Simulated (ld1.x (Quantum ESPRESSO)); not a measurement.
## Configuration tests for molybdenum (TM)

* Element: molybdenum (Mo)
* Generator: ld1.x (Quantum ESPRESSO) 7.5
* Type: norm-conserving Troullier–Martins (Kleinman–Bylander form)
* Functional: PBE
* Relativity: fully relativistic
* Frozen core: [Ar] 3d10
* Valence charge: 14
* Reference configuration: 4s2 4p6 4d3 5s0 5p0 (charge +3)
* Partial waves: 4s (bound): rc 1.05 bohr; 4d (bound): rc 2.30 bohr; 4p (bound): rc 1.60 bohr
* Local potential: the p channel
* Core correction: Bessel-smoothed model core inside 0.65 bohr

Open shells are filled in proportion to 2j + 1 (rel_dist='average').

Energies are relative to the spin-unpolarised reference configuration 4s2 4p6 4d3 5s0 5p0; without spin polarisation the order of configurations can differ from experiment. The p channel is local and has no spin–orbit splitting in the pseudo-atom. The frozen-core shift is the all-electron ΔE with the core orbitals held at their reference shape minus the fully relaxed ΔE.

```json
{"valence configuration": "4s2 4p6 4d5 5s1 5p0", "charge": "0", "ΔE all-electron (eV)": "-49.093", "error AE − PS (meV)": "+83", "frozen-core shift (meV)": "+1.1"}
{"valence configuration": "4s2 4p6 4d5 5s0 5p0", "charge": "+1", "ΔE all-electron (eV)": "-42.202", "error AE − PS (meV)": "+27", "frozen-core shift (meV)": "+1.2"}
{"valence configuration": "4s2 4p6 4d4 5s0 5p0", "charge": "+2", "ΔE all-electron (eV)": "-26.741", "error AE − PS (meV)": "+12", "frozen-core shift (meV)": "+0.7"}
{"valence configuration": "4s2 4p6 4d5 5s0 5p1", "charge": "0", "ΔE all-electron (eV)": "-45.955", "error AE − PS (meV)": "+52", "frozen-core shift (meV)": "+1.2"}
{"valence configuration": "4s2 4p6 4d4 5s1 5p1", "charge": "0", "ΔE all-electron (eV)": "-45.356", "error AE − PS (meV)": "+131", "frozen-core shift (meV)": "+0.9"}
{"valence configuration": "4s2 4p6 4d6 5s0 5p0", "charge": "0", "ΔE all-electron (eV)": "-48.330", "error AE − PS (meV)": "+31", "frozen-core shift (meV)": "+1.2"}
{"valence configuration": "4s2 4p6 4d4 5s1 5p0", "charge": "+1", "ΔE all-electron (eV)": "-41.029", "error AE − PS (meV)": "+106", "frozen-core shift (meV)": "+0.9"}
```

A Bessel basis up to 400 Ry misses an occupied level by 3.55 Ry, so cutoffs and ghosts were not judged. The potential misses its own reference levels by up to 1.7 eV, so it is not fit for use.

The run behind this took 2.4 s of wall time on one thread (processor not recorded).
